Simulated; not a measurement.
`[SiH3][InH][SeH]` + `C=[CH][GeH3]` → `C=[C]([GeH3])[SeH]` + `[SiH3][InH2]`  (formal exchange of groups at the Se–In bond)

Isolated molecules relaxed with PBE0-D4/def2-TZVP; ΔE leaves out vibrations. CCSD(T)/CBS adds triple-zeta CCSD(T) − MP2 to the extrapolated MP2 energy (def2 sets, frozen cores). DFT in def2-TZVPP. B3LYP here is the variant with VWN-RPA as its local correlation; programs differ in this. Elements past krypton have def2 core potentials. For Ge, In, Se outer-core shells are correlated without core-valence functions, which leaves a few kJ/mol of doubt a bond. Scalar relativity is left out up to krypton. Each species was taken in one conformer, which may not be the lowest.

```tsv
level	ΔE (kJ/mol)
B3LYP-D4	160.3
ωB97X-V	158.0
B2PLYP	164.5
HF/def2-TZVPP	179.1
MP2/def2-TZVPP	158.2
CCSD/def2-TZVPP	160.2
MP2/CBS(def2)	166.5
CCSD/CBS(def2)	168.5
```

What does CCSD(T)/CBS give? (Best estimate.)

The calculation gave: +165.5 kJ/mol. The listed levels differ from it by -5.2, -7.5, -1.0, 13.6, -7.3, -5.3, 1.0, 3.0 kJ/mol.

Largest T1 diagnostic among the species: 0.014.

The D4 term adds −6.7 kJ/mol with B3LYP and −3.4 kJ/mol with PBE0; it sums over pairs of atoms, weighted by their polarisabilities, and B3LYP, whose exchange is more repulsive, gets the larger term. In def2-TZVPP, CCSD(T) changes the Hartree–Fock value by −22.0 kJ/mol (the triples alone add −3.1 kJ/mol) and MP2 changes it by −21.0 kJ/mol. From PBE to PBE0 (25 % exact exchange), in def2-TZVPP and without D4, ΔE moves by +4.9 kJ/mol.

CCSD(T)/CBS has its own doubt, a few kJ/mol and more with outer-core shells, so smaller differences from it don't rank the levels.

Wall times of runs on species here (7 to 10 atoms): PBE0-D4/def2-TZVPP single point (4 runs), 1.1 to 4 s each; wB97X-V/def2-TZVPP single point (4 runs), 4.1 to 9.5 s each; PBE0-D4/def2-TZVP relaxation (4 runs), 11 to 54 s each; PBE0-D4/def2-TZVP vibrational analysis (3 runs), 37 s to 2 min each. They ran on 2 to 4 threads of Arm Neoverse V1 or Intel Xeon Platinum 8488C (where recorded). Some hosts were shared with other jobs. The program was a development build.
